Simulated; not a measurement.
Values are calculated unless marked as measured or tabulated.
Correlation energies from several functionals, in hartree. Species: Ru3+ [Kr] 4d5; Mt4+ [Rn] 5f14 6d5. Code: a radial shooting solver on a logarithmic mesh with Libxc functionals. Model: non-relativistic Kohn-Sham, PBE, spin-polarised, spherical densities, point nucleus. Every spin shell is full or empty, so the densities are truly spherical. Functionals are evaluated on that one density, not self-consistently.

| functional | Ru3+ | Mt4+ |
|---|---|---|
| PW92 | -3.9149 | -11.601 |
| VWN5 | -3.9331 | -11.646 |
| PZ | -3.9063 | -11.612 |
| PBE | -2.1351 | -7.0154 |
| PBEsol | -2.4247 | -7.7940 |
| LYP | -2.0491 | -5.9026 |
| P86 | -2.4175 | -7.8343 |
| PW91 | -2.3158 | -7.5027 |
| AM05 | -3.6403 | -11.013 |
| OP (B88) | -1.9855 | -5.8282 |
| r2SCAN | -2.1366 | -7.0526 |
| B95 | -2.5956 | -8.8045 |
| Tao-Mo | -2.0545 | -6.8931 |

Cost: of two timed runs behind this, the shorter needed 0.19 s of wall time and the longer 0.35 s, on one thread (processor not recorded).
